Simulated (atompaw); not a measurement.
**francium (Fr) PAW (atompaw): all-electron and pseudo phase curves**

atompaw 4.2.0.5 input, output lines left out:

```
Fr 87
GGA-PBE scalarrelativistic loggrid 2001 logderivrange -3 5 201
7 7 6 4 0 0
7 0 0
7 1 0
6 2 0
0 0 0
c
c
c
c
c
c
v
c
c
c
c
v
v
c
c
c
v
c
2
3.00 2.45 2.10 2.20
y
0.35
n
n
y
1.95
n
custom polynom gramschmidtortho sinc
bessel
3.00
3.00
3.00
3.00
3.00
3.00
```

The phase is arctan(r·u′/u) with u = r·R(r), unwrapped; energies in Ry, scanned from -3 to 5 Ry. A pole is an energy at which the radial function vanishes at the test radius. The pseudo phase is shifted by a multiple of π to meet the all-electron one at the reference energy, and phase errors are pseudo minus all-electron; the curves can meet again beyond the range given. Levels narrower than the energy grid can be missing from the lists of poles.

```tsv
channel	radius (bohr)	reference energy (Ry)	poles, all-electron	poles, pseudo	unbroken range about the reference energy with phases within 0.05 rad	phase error 1 Ry above the reference energy (rad)
s	3.00	-0.44	-2.27, 3.57	-2.30, 3.40	-2.4 to 4.4	-0.000
p	3.00	-0.25	-0.69	-0.69, 4.86	below 1.9	-0.000
d	3.00	-0.30	1.48	1.48	below 3.9	-0.000
```

Note: ghost state, extra bound levels that the all-electron valence spectrum of the same l lacks: s at -34.2 eV. A true bound ghost makes a file unfit for plane-wave use.

Phases in the s channel:

```
E (Ry)  all-electron  pseudo
 -3.00         1.156   1.125
 -2.52        -1.165  -1.280
 -2.04        -1.668  -1.673
 -1.56        -1.763  -1.764
 -1.08        -1.839  -1.839
 -0.60        -1.941  -1.941
 -0.12        -2.136  -2.136
  0.36        -2.682  -2.682
  0.84        -3.801  -3.801
  1.32        -4.316  -4.317
  1.80        -4.500  -4.502
  2.28        -4.592  -4.596
  2.76        -4.649  -4.654
  3.24        -4.689  -4.699
  3.72        -4.722  -4.739
  4.20        -4.752  -4.785
  4.68        -4.781  -4.864
```

Timing: the atompaw run behind this took 16 s of wall time on one thread (processor not recorded).
